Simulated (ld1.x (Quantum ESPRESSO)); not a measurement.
**LDA (PZ) TM dataset for zirconium (Zr), scalar-relativistic all-electron reference.**

Input for ld1.x (Quantum ESPRESSO) 7.5:

```
&input
   title='Zr', zed=40., rel=1, dft='PZ', iswitch=3,
   config='[Kr] 4d2 5s1 5p0',
   nld=3, rlderiv=2.30, eminld=-7.0, emaxld=5.0, deld=0.02
 /
 &inputp
   pseudotype=2, tm=.true., lloc=1,
   nlcc=.true., rcore=1.10,
   file_pseudopw='Zr.UPF', file_wfcaegen='ae.wfc', file_wfcncgen='nc.wfc', file_beta='beta', file_chi='chi'
 /
3
4S  1  0   2.00   0.00  1.15  1.15  0.0
4D  3  2   2.00   0.00  2.10  2.10  0.0
4P  2  1   6.00   0.00  1.30  1.30  0.0
 &test
   configts(1)='4s2 4p6 4d2 5s1 5p0'
 /
```

Command:

```bash
ld1.x < Zr.in > Zr.out
```

Resulting log (shortened: banner, matrices, multipoles, cross overlaps and the repeated all-electron block are left out):

```
Program LD1 v.7.5
     --------------------------- All-electron run ----------------------------

     Zr
     scalar relativistic calculation

     atomic number is 40.00
     dft =PZ   lsd =0 sic =0 latt =0  beta=0.20 tr2=1.0E-14
     Exchange-correlation= PZ
                           (   1   1   0   0   0   0   0)
     mesh =1225 r(mesh) = 100.59681 a.u. xmin = -7.00 dx = 0.01250
     1 Ry =  13.60569312 eV, c = 137.03599908

     n l     nl                  e(Ry)          e(Ha)          e(eV)
     1 0     1S 1( 2.00)     -1308.7141      -654.3570    -17805.9623
     2 0     2S 1( 2.00)      -181.8043       -90.9021     -2473.5734
     2 1     2P 1( 6.00)      -162.3094       -81.1547     -2208.3325
     3 0     3S 1( 2.00)       -30.1647       -15.0824      -410.4120
     3 1     3P 1( 6.00)       -23.8146       -11.9073      -324.0135
     4 0     4S 1( 2.00)        -4.5032        -2.2516       -61.2688
     4 1     4P 1( 6.00)        -2.8850        -1.4425       -39.2519
     3 2     3D 1(10.00)       -13.3559        -6.6779      -181.7157
     4 2     4D 1( 2.00)        -0.7488        -0.3744       -10.1878
     5 0     5S 1( 1.00)        -0.7514        -0.3757       -10.2234
     5 1     5P 1( 0.00)        -0.4733        -0.2366        -6.4391

     final scf error:  2.5E-15 reached in  34 iterations

     Etot =   -7188.652329 Ry,   -3594.326165 Ha,  -97806.597558 eV

     Ekin =    7389.314207 Ry,    3694.657104 Ha,  100536.741491 eV
     Encl =  -17298.341892 Ry,   -8649.170946 Ha, -235355.931325 eV
     Eh   =    2939.858526 Ry,    1469.929263 Ha,   39998.812935 eV
     Exc  =    -219.483170 Ry,    -109.741585 Ha,   -2986.220658 eV

     normalization and overlap integrals

     s(1S/1S) =  1.000000  <r> =   0.0371  <r2> =    0.0019  r(max) =   0.0241
     s(2S/2S) =  1.000000  <r> =   0.1628  <r2> =    0.0312  r(max) =   0.1368
     s(2P/2P) =  1.000000  <r> =   0.1418  <r2> =    0.0246  r(max) =   0.1093
     s(3S/3S) =  1.000000  <r> =   0.4594  <r2> =    0.2420  r(max) =   0.4111
     s(3P/3P) =  1.000000  <r> =   0.4628  <r2> =    0.2497  r(max) =   0.4010
     s(4S/4S) =  1.000000  <r> =   1.2116  <r2> =    1.6667  r(max) =   1.0764
     s(4P/4P) =  1.000000  <r> =   1.3674  <r2> =    2.1484  r(max) =   1.1748
     s(3D/3D) =  1.000000  <r> =   0.4528  <r2> =    0.2481  r(max) =   0.3451
     s(4D/4D) =  1.000000  <r> =   2.1419  <r2> =    5.5684  r(max) =   1.5859
     s(5S/5S) =  1.000000  <r> =   3.3916  <r2> =   12.9728  r(max) =   2.9628
     s(5P/5P) =  1.000000  <r> =   4.2106  <r2> =   20.0460  r(max) =   3.6642

     ------------------------ End of All-electron run ------------------------

     --------------------- Generating NC pseudopotential ---------------------

      Generating local pot.: lloc=1, matching radius rcloc =   1.3000

      Computing core charge for nlcc:

       r > 1.10 : true rho core
       r < 1.10 : rho core = a sin(br)/r    a=   2.56  b=   2.54

      Integrated core pseudo-charge :   2.26

      Wfc   4S  rcut= 1.146  Using Troullier-Martins method

      Wfc   4D  rcut= 2.088  Using Troullier-Martins method

     ------------------- End of pseudopotential generation -------------------

     Computing logarithmic derivative in   2.29307
     Computing logarithmic derivative in   2.29307
     Computing the partial wave expansion
     R is outside the sphere for l=    0 j= 0.00
       no projector for channel:   1
     R is outside the sphere for l=    2 j= 0.00

     ---------------------- Testing the pseudopotential ----------------------

     Zr
     scalar relativistic calculation

     atomic number is 40.00   valence charge is 12.00
     dft =PZ   lsd =0 sic =0 latt =0  beta=0.20 tr2=1.0E-14
     mesh =1225 r(mesh) = 100.59681 xmin = -7.00 dx = 0.01250

     n l     nl             e AE (Ry)        e PS (Ry)    De AE-PS (Ry)
     1 0     4S   1( 2.00)       -4.50318       -4.50324        0.00006
     2 1     4P   1( 6.00)       -2.88496       -2.88499        0.00003
     3 2     4D   1( 2.00)       -0.74879       -0.74879       -0.00000
     2 0     5S   1( 1.00)       -0.75141       -0.75191        0.00050
     3 1     5P   1( 0.00)       -0.47326       -0.47444        0.00117

     eps = 7.1E-15  iter =  9

     Etot =   -7188.652329 Ry,   -3594.326165 Ha,  -97806.597558 eV
     Etotps =   -95.194300 Ry,     -47.597150 Ha,   -1295.184436 eV

     Ekin =      28.519082 Ry,      14.259541 Ha,     388.021877 eV
     Encl =    -178.343819 Ry,     -89.171909 Ha,   -2426.491266 eV
     Ehrt =      67.896373 Ry,      33.948187 Ha,     923.777218 eV
     Ecxc =     -13.539993 Ry,      -6.769996 Ha,    -184.220985 eV
     (Ecc =      -1.535213 Ry,      -0.767606 Ha,     -20.887637 eV)
     Epseu=       0.274056 Ry,       0.137028 Ha,       3.728722 eV

     ---------------------- End of pseudopotential test ----------------------
```

ld1.x takes every shell without a wave as core, so the model core holds the 5s electrons as well and exchange and correlation see them twice. This cancels in the reference configuration, but the file is broken for other ones, and its errors say nothing about a proper core correction.

Generation and configuration tests took about 2.2 s on one core of a shared server CPU.

Transferability test of the new file with ld1.x, input:

```
&input
   title='Zr', zed=40., rel=1, dft='PZ', iswitch=2,
   config='[Kr] 4d2 5s1 5p0'
 /
 &test
   file_pseudo='Zr.UPF', nconf=10,
   configts(1)='4s2 4p6 4d2 5s1 5p0',
   configts(2)='4s2 4p6 4d2 5s2 5p0',
   configts(3)='4s2 4p6 4d2 5s0 5p0',
   configts(4)='4s2 4p6 4d1 5s0 5p0',
   configts(5)='4s2 4p6 4d2 5s0 5p1',
   configts(6)='4s2 4p6 4d0 5s0 5p0',
   configts(7)='4s1 4p6 4d2 5s2 5p0',
   configts(8)='4s2 4p6 4d3 5s1 5p0',
   configts(9)='4s2 4p6 4d2 5s1 5p0', lsdts(9)=1,
   configts(10)='4s2 4p6 4d2 5s2 5p0', lsdts(10)=1
 /
```

```bash
ld1.x < Zr.test.in > Zr.test.out
```

Pseudopotential blocks of its output, shortened (energy terms left out):

```
     ---------------------- Testing the pseudopotential ----------------------

     n l     nl             e AE (Ry)        e PS (Ry)    De AE-PS (Ry)
     1 0     4S   1( 2.00)       -4.50318       -4.50324        0.00006
     2 1     4P   1( 6.00)       -2.88496       -2.88499        0.00003
     3 2     4D   1( 2.00)       -0.74879       -0.74879       -0.00000
     2 0     5S   1( 1.00)       -0.75141       -0.75191        0.00050
     3 1     5P   1( 0.00)       -0.47326       -0.47444        0.00117

     eps = 7.1E-15  iter =  9

     Etot =   -7188.652329 Ry,   -3594.326165 Ha,  -97806.597558 eV
     Etotps =   -95.194300 Ry,     -47.597150 Ha,   -1295.184435 eV

     ---------------------- End of pseudopotential test ----------------------

          ---------------------- Testing the pseudopotential ----------------------

     n l     nl             e AE (Ry)        e PS (Ry)    De AE-PS (Ry)
     1 0     4S   1( 2.00)       -4.00656       -3.99897       -0.00759  !
     2 1     4P   1( 6.00)       -2.38873       -2.38145       -0.00729  !
     3 2     4D   1( 2.00)       -0.27465       -0.26629       -0.00836  !
     2 0     5S   1( 2.00)       -0.33776       -0.32611       -0.01165  !
     3 1     5P   1( 0.00)       -0.11395       -0.10245       -0.01151  !

     eps = 3.2E-15  iter = 13

     Etot =   -7189.192687 Ry,   -3594.596343 Ha,  -97813.949498 eV
     Etotps =   -95.728395 Ry,     -47.864198 Ha,   -1302.451168 eV
     dEtot_ae =      -0.540358 Ry
     dEtot_ps =      -0.534095 Ry,   Delta E=      -0.006263 Ry

     ---------------------- End of pseudopotential test ----------------------

          ---------------------- Testing the pseudopotential ----------------------

     n l     nl             e AE (Ry)        e PS (Ry)    De AE-PS (Ry)
     1 0     4S   1( 2.00)       -5.07909       -5.08992        0.01083  !
     2 1     4P   1( 6.00)       -3.45843       -3.46882        0.01040  !
     3 2     4D   1( 2.00)       -1.28719       -1.30109        0.01390  !
     2 0     5S   1( 0.00)       -1.19612       -1.22573        0.02961  !
     3 1     5P   1( 0.00)       -0.86332       -0.90119        0.03788  !

     eps = 1.2E-15  iter =  7

     Etot =   -7187.679100 Ry,   -3593.839550 Ha,  -97793.356098 eV
     Etotps =   -94.208619 Ry,     -47.104310 Ha,   -1281.773561 eV
     dEtot_ae =       0.973229 Ry
     dEtot_ps =       0.985681 Ry,   Delta E=      -0.012452 Ry

     ---------------------- End of pseudopotential test ----------------------

          ---------------------- Testing the pseudopotential ----------------------

     n l     nl             e AE (Ry)        e PS (Ry)    De AE-PS (Ry)
     1 0     4S   1( 2.00)       -6.00028       -6.00858        0.00830  !
     2 1     4P   1( 6.00)       -4.35773       -4.36669        0.00896  !
     3 2     4D   1( 1.00)       -2.08574       -2.10259        0.01685  !
     2 0     5S   1( 0.00)       -1.79193       -1.84280        0.05088  !
     3 1     5P   1( 0.00)       -1.38910       -1.45577        0.06667  !

     eps = 8.4E-17  iter =  7

     Etot =   -7186.001826 Ry,   -3593.000913 Ha,  -97770.535626 eV
     Etotps =   -92.515675 Ry,     -46.257837 Ha,   -1258.739879 eV
     dEtot_ae =       2.650503 Ry
     dEtot_ps =       2.678625 Ry,   Delta E=      -0.028122 Ry

     ---------------------- End of pseudopotential test ----------------------

          ---------------------- Testing the pseudopotential ----------------------

     n l     nl             e AE (Ry)        e PS (Ry)    De AE-PS (Ry)
     1 0     4S   1( 2.00)       -4.58846       -4.58535       -0.00311
     2 1     4P   1( 6.00)       -2.96901       -2.96602       -0.00299
     3 2     4D   1( 2.00)       -0.82003       -0.81817       -0.00186
     2 0     5S   1( 0.00)       -0.80035       -0.79937       -0.00098
     3 1     5P   1( 1.00)       -0.51742       -0.51474       -0.00268

     eps = 4.9E-15  iter =  9

     Etot =   -7188.372146 Ry,   -3594.186073 Ha,  -97802.785476 eV
     Etotps =   -94.913404 Ry,     -47.456702 Ha,   -1291.362648 eV
     dEtot_ae =       0.280183 Ry
     dEtot_ps =       0.280896 Ry,   Delta E=      -0.000713 Ry

     ---------------------- End of pseudopotential test ----------------------

          ---------------------- Testing the pseudopotential ----------------------

     n l     nl             e AE (Ry)        e PS (Ry)    De AE-PS (Ry)
     1 0     4S   1( 2.00)       -7.03120       -7.03328        0.00207
     2 1     4P   1( 6.00)       -5.35993       -5.36435        0.00442
     3 2     4D   1( 0.00)       -2.98237       -2.99964        0.01727  !
     2 0     5S   1( 0.00)       -2.44468       -2.52296        0.07828  !
     3 1     5P   1( 0.00)       -1.97404       -2.07814        0.10410  !

     eps = 2.2E-16  iter =  7

     Etot =   -7183.475098 Ry,   -3591.737549 Ha,  -97736.157735 eV
     Etotps =   -89.971718 Ry,     -44.985859 Ha,   -1224.127586 eV
     dEtot_ae =       5.177232 Ry
     dEtot_ps =       5.222582 Ry,   Delta E=      -0.045351 Ry

     ---------------------- End of pseudopotential test ----------------------

          ---------------------- Testing the pseudopotential ----------------------

     n l     nl             e AE (Ry)        e PS (Ry)    De AE-PS (Ry)
     1 0     4S   1( 1.00)       -4.92868       -4.92497       -0.00371
     2 1     4P   1( 6.00)       -3.27100       -3.26734       -0.00366
     3 2     4D   1( 2.00)       -1.00228       -0.99711       -0.00517  !
     2 0     5S   1( 2.00)       -0.85420       -0.84852       -0.00568  !
     3 1     5P   1( 0.00)       -0.54097       -0.53686       -0.00411

     eps = 5.7E-15  iter =  9

     Etot =   -7184.740862 Ry,   -3592.370431 Ha,  -97753.379332 eV
     Etotps =   -91.280890 Ry,     -45.640445 Ha,   -1241.939783 eV
     dEtot_ae =       3.911467 Ry
     dEtot_ps =       3.913410 Ry,   Delta E=      -0.001942 Ry

     ---------------------- End of pseudopotential test ----------------------

          ---------------------- Testing the pseudopotential ----------------------

     n l     nl             e AE (Ry)        e PS (Ry)    De AE-PS (Ry)
     1 0     4S   1( 2.00)       -3.85632       -3.84975       -0.00657  !
     2 1     4P   1( 6.00)       -2.24723       -2.24054       -0.00668  !
     3 2     4D   1( 3.00)       -0.18285       -0.17494       -0.00790  !
     2 0     5S   1( 1.00)       -0.29660       -0.28686       -0.00974  !
     3 1     5P   1( 0.00)       -0.09365       -0.08390       -0.00975  !

     eps = 3.0E-15  iter = 16

     Etot =   -7189.102683 Ry,   -3594.551342 Ha,  -97812.724938 eV
     Etotps =   -95.640791 Ry,     -47.820396 Ha,   -1301.259254 eV
     dEtot_ae =      -0.450354 Ry
     dEtot_ps =      -0.446491 Ry,   Delta E=      -0.003863 Ry

     ---------------------- End of pseudopotential test ----------------------

          ---------------------- Testing the pseudopotential ----------------------

     n l     nl             e AE (Ry)        e PS (Ry)    De AE-PS (Ry)
     1 0     4S   1( 1.00)       -4.52808       -4.52978        0.00171
     2 1     4P   1( 3.00)       -2.91464       -2.91529        0.00065
     3 2     4D   1( 2.00)       -0.78883       -0.78600       -0.00283
     2 0     5S   1( 1.00)       -0.78878       -0.78343       -0.00535  !
     3 1     5P   1( 0.00)       -0.50034       -0.49674       -0.00360
     1 0     4S   2( 1.00)       -4.45645       -4.45204       -0.00441
     2 1     4P   2( 3.00)       -2.83203       -2.82946       -0.00257
     3 2     4D   2( 0.00)       -0.67554       -0.68530        0.00976  !
     2 0     5S   2( 0.00)       -0.66835       -0.69812        0.02977  !
     3 1     5P   2( 0.00)       -0.40553       -0.43576        0.03023  !

     eps = 1.5E-15  iter = 12

     Etot =   -7188.731780 Ry,   -3594.365890 Ha,  -97807.678546 eV
     Etotps =   -95.264583 Ry,     -47.632292 Ha,   -1296.140683 eV
     dEtot_ae =      -0.079451 Ry
     dEtot_ps =      -0.070283 Ry,   Delta E=      -0.009168 Ry

     ---------------------- End of pseudopotential test ----------------------

          ---------------------- Testing the pseudopotential ----------------------

     n l     nl             e AE (Ry)        e PS (Ry)    De AE-PS (Ry)
     1 0     4S   1( 1.00)       -4.02785       -4.02176       -0.00609  !
     2 1     4P   1( 3.00)       -2.41402       -2.40748       -0.00654  !
     3 2     4D   1( 2.00)       -0.30288       -0.29338       -0.00950  !
     2 0     5S   1( 1.00)       -0.35469       -0.34110       -0.01360  !
     3 1     5P   1( 0.00)       -0.12235       -0.10964       -0.01271  !
     1 0     4S   2( 1.00)       -3.96602       -3.95492       -0.01110  !
     2 1     4P   2( 3.00)       -2.34443       -2.33464       -0.00979  !
     3 2     4D   2( 0.00)       -0.23161       -0.22404       -0.00757  !
     2 0     5S   2( 1.00)       -0.31355       -0.30445       -0.00910  !
     3 1     5P   2( 0.00)       -0.10256       -0.09251       -0.01005  !

     eps = 7.5E-15  iter = 17

     Etot =   -7189.228197 Ry,   -3594.614098 Ha,  -97814.432634 eV
     Etotps =   -95.763048 Ry,     -47.881524 Ha,   -1302.922639 eV
     dEtot_ae =      -0.575867 Ry
     dEtot_ps =      -0.568747 Ry,   Delta E=      -0.007120 Ry

     ---------------------- End of pseudopotential test ----------------------
```
